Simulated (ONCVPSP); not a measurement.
## What one change does to a pseudopotential (Bk, ONCV)

- Element: Bk (Z = 97)
- Generator: ONCVPSP 4.0.1
- Type: optimised norm-conserving Vanderbilt (ONCV)
- Functional: PBEsol
- Relativity: scalar-relativistic
- Frozen core: [Xe] 4f14 5d10
- Valence charge: 19
- Reference configuration: 5f8 6s2 6p6 6d1 7s2
- Partial waves: 6s+7s: rc 2.20 bohr, ncon 4, nbas 7, qcut 4.1 1/bohr, 2 projectors; 6p: rc 2.05 bohr, ncon 4, nbas 7, qcut 5.5 1/bohr, 3 projectors, debl 1.4 Ha; 6d: rc 3.25 bohr, ncon 4, nbas 9, qcut 4 1/bohr, 2 projectors, debl 1.5 Ha; 5f: rc 1.40 bohr, ncon 4, nbas 9, qcut 14.5 1/bohr, 3 projectors, debl 3.8 Ha
- Local potential: polynomial inside 1.35 bohr (lpopt 5, dvloc0 0 Ha)
- Core correction: Teter function, fcfact 5.5, rcfact 1.3

Change: p: rc 2.5.

Cutoffs: the cutoffs (Ha) at which the residual kinetic energy of the hardest occupied pseudo-wave falls to 1 and 0.1 mHa per electron; they do not see the model core or the augmentation charge, which bear on the density cutoff. Errors are all-electron minus pseudo energies relative to the spin-unpolarised reference configuration.

Problem. Predict the effect on cutoff, ghosts and configuration errors.

Solution. The potential gets neither clearly harder nor softer (68 Ha and 78 Ha → 68 Ha and 78 Ha); both files keep a bound ghost (s); of the 4 tests that both files solve, the error grows in 0 and shrinks in 4 by more than 15 % and 0.3 meV (median size 77.0 → 60.3 meV). That the errors move this way runs against the usual rule that smaller radii transfer better.

| quantity | base | changed |
| --- | --- | --- |
| cutoff, loose | 68 Ha | 68 Ha |
| cutoff, tight | 78 Ha | 78 Ha |
| loose cutoff by channel | s 8.1 Ha, p 12 Ha, d 5.4 Ha, f 68 Ha | s 8.1 Ha, p 5.8 Ha, d 5.4 Ha, f 68 Ha |
| bound ghosts | s | s |
| GHOST(+) flags under 300 eV | d at 178.6 eV, p at 212.0 eV | p at 158.6 eV, d at 178.6 eV |
| error for 5f9 6s2 6p6 6d0 7s2, meV [ΔE -4.21 eV] | -80 | -63 |
| error for 5f9 6s2 6p6 6d0 7s1, meV [ΔE 2.34 eV] | -76 | -59 |
| error for 5f9 6s2 6p6 6d0 7s0, meV [ΔE 14.44 eV] | -67 | -54 |
| error for 5f9 6s2 6p6 6d0 7s1.5, meV [ΔE -1.59 eV] | -78 | -61 |
| s: phases at 2.24 bohr within 0.05 rad from the reference energy up to (Ha; the scan ends near 5) | to the end of the scan | to the end of the scan |
| d: phases at 3.30 bohr within 0.05 rad from the reference energy up to (Ha; the scan ends near 5) | 3.7 | 3.7 |
| f: phases at 1.42 bohr within 0.05 rad from the reference energy up to (Ha; the scan ends near 5) | to the end of the scan | to the end of the scan |
| rms error of d²Exc/dni dnj with the model core, mHa | 1.41 | 1.43 |

 A true bound ghost makes a file unfit for plane-wave use even where its test errors are small: the radial tests pick states by their node count and pass the ghost by.

Run times: of two timed runs behind this, the shorter took 6.8 s of wall time and the longer 8.3 s, on one thread (processor not recorded).
